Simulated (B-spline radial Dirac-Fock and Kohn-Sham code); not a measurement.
# X-ray scattering factor of Md¹⁶⁺

System: mendelevium as Md¹⁶⁺, configuration [Xe] 4f14 5d10 5f5 6s2.

The computed values come from a radial finite-basis atomic code: relativistic Hartree-Fock (Dirac-Fock) wave functions, averaged over the configuration. f₀ is the Fourier transform of the spherical electron density, S the Waller-Hartree incoherent function, and s = sin θ/λ.

| s (Å⁻¹) | f₀ | S |
| --- | --- | --- |
| 0 | 85.000 | 0.000 |
| 0.05 | 84.656 | 0.326 |
| 0.1 | 83.641 | 1.262 |
| 0.15 | 82.010 | 2.686 |
| 0.2 | 79.845 | 4.440 |
| 0.25 | 77.250 | 6.362 |
| 0.3 | 74.339 | 8.326 |
| 0.35 | 71.226 | 10.253 |
| 0.4 | 68.019 | 12.112 |
| 0.45 | 64.811 | 13.907 |
| 0.5 | 61.677 | 15.653 |
| 0.6 | 55.838 | 19.051 |
| 0.7 | 50.741 | 22.335 |
| 0.8 | 46.410 | 25.461 |
| 0.9 | 42.752 | 28.405 |
| 1 | 39.633 | 31.183 |
| 1.1 | 36.919 | 33.807 |
| 1.2 | 34.503 | 36.264 |
| 1.4 | 30.275 | 40.603 |
| 1.6 | 26.610 | 44.185 |
| 1.8 | 23.426 | 47.203 |
| 2 | 20.735 | 49.865 |
| 2.5 | 16.113 | 55.650 |
| 3 | 13.609 | 60.551 |
| 3.5 | 11.930 | 64.516 |
| 4 | 10.420 | 67.565 |
| 5 | 7.740 | 71.791 |
| 6 | 5.995 | 74.675 |

f₀ starts at the number of electrons, 85, and has fallen to half at s ≈ 0.91 Å⁻¹. The sum of ⟨r²⟩ over the electrons is 18.77 bohr².
